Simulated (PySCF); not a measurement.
## ORD: `C#C[Si@@H](N)P[SiH3]`, C₂H₈NPSi₂

Cartesian coordinates in Å; atom numbers follow the order of the lines, from 1:
```xyz
14

C    -1.674    2.128   -0.383
C    -1.421    1.120    0.221
Si   -0.939   -0.391    1.185
N    -1.308   -1.728    0.165
P     1.258   -0.570    1.604
Si    2.179    0.059   -0.324
H    -1.912    3.002   -0.919
H    -1.627   -0.315    2.488
H    -2.256   -1.862   -0.148
H    -0.866   -2.615    0.343
H     1.348    0.665    2.211
H     1.527    1.211   -0.948
H     2.117   -1.099   -1.215
H     3.572    0.394   -0.021
```

Computed with TDDFT PBE0/aug-cc-pVDZ circular dichroism and optical rotation, one conformer, gas phase (PySCF). Geometry: GFN2-xTB.

The molecule is flexible and this is one conformer; a measurement averages over conformers.

Stereocentres: Si3 S.

Task: What is the specific rotation at 633, 589.3, 546, 436, 405, 365, 355 nm?

Result: [α] in deg dm⁻¹ (g/mL)⁻¹:
```
λ (nm)  origin-invariant length gauge  modified velocity gauge  length gauge (centre of mass)  isotropic polarisability (au)
   633                         -201.2                   -205.4                         -201.6                          118.3
 589.3                         -240.7                   -245.7                         -241.2                          119.0
   546                         -293.5                   -299.4                         -294.1                          119.9
   436                         -559.7                   -569.6                         -560.8                          123.7
   405                         -711.6                   -723.5                         -713.0                          125.5
   365                        -1035.8                  -1051.3                        -1037.8                          128.7
   355                        -1156.0                  -1172.6                        -1158.2                          129.7
```

Task: And for the mirror image at 589.3 nm?

Result: +240.7 deg dm⁻¹ (g/mL)⁻¹ (origin-invariant length gauge): the same size and the opposite sign.

Task: What is the molar rotation [Φ] = [α]·M/100 of the geometry above at 589.3 nm?

Result: With M = 133.24 g/mol, -320.7 deg cm² dmol⁻¹ (origin-invariant length gauge).

The first excitation lies at 5.48 eV (226 nm) with R = -72.6 × 10⁻⁴⁰ esu² cm² (velocity form).

Cost: the PySCF run behind this (14 atoms in its input) took 1.7 min of wall time on one thread of Arm Neoverse V1, with a peak memory of 0.87 GiB. The host was shared, so the time is rough.
